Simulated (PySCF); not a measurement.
(H2Al-mu-NCS)2, C₂H₄Al₂N₂S₂.
Cartesian coordinates in Å at the PBE0-D3(BJ)/def2-SVP level; atoms count from 1:
```xyz
12
C2H4Al2N2S2 angstrom
Al     1.3447    0.3053   -0.5212
H      1.4336    0.8446   -2.0066
H      2.5751    0.0740    0.4487
N      0.1285   -1.2556   -0.4400
C      0.2195   -2.3936   -0.8688
S      0.3343   -3.8477   -1.4164
Al    -1.3125   -0.3291    0.5560
H     -1.3703   -0.8628    2.0452
H     -2.5623   -0.1066   -0.3899
N     -0.1069    1.2403    0.4527
C     -0.2156    2.3897    0.8450
S     -0.3529    3.8587    1.3462
```

Level of theory: PBE0-D3(BJ)/def2-SVP geometry optimisation, gas phase (PySCF).

Question: Which atoms are bound to Al1, and at what distances?

Answer: 4 atoms: H2 1.583 Å, H3 1.584 Å, N4 1.980 Å, N10 1.982 Å. The nearest atom not counted as bound is Al7, at 2.94 Å (others tie with it).

Question: List the angles at Al1.

Answer: 
```csv
angle,degrees,distance of the outer atoms (Å)
H2–Al1–H3,125.5,2.82
H2–Al1–N4,110.0,2.93
H2–Al1–N10,110.0,2.93
H3–Al1–N4,109.7,2.92
H3–Al1–N10,109.7,2.92
N4–Al1–N10,84.4,2.66
```

Question: Describe the arrangement about Al1 in numbers.

Answer: Angles from 84.4° to 125.5°; τ4 = (360° − α − β)/141° = 0.88 with α and β the two widest (0 for a square, 1 for a tetrahedron).

Question: What are the other bond lengths?

Answer: N4–C5, N10–C11 1.219 Å; C5–S6, C11–S12 1.558 Å.

Question: Give some angles away from the centre.

Answer: Al1–N4–C5 132.5°, Al1–N4–Al7 95.7°, N4–C5–S6 179.9°.

Question: What are the rotational constants (commonest isotopes, rigid rotor)?

Answer: A = 3514, B = 391.0, C = 355.8 MHz: a near-prolate asymmetric top.

Charge 0, singlet. Not checked by PBE0-D3(BJ)/def2-SVP frequencies.

One conformer stands for the species.

The PBE0-D3(BJ)/def2-SVP geometry optimisation behind this (12 atoms in its input) took 92 s of wall time on one thread of Arm Neoverse V2, with a peak memory of 0.56 GiB. The host was shared with other jobs.
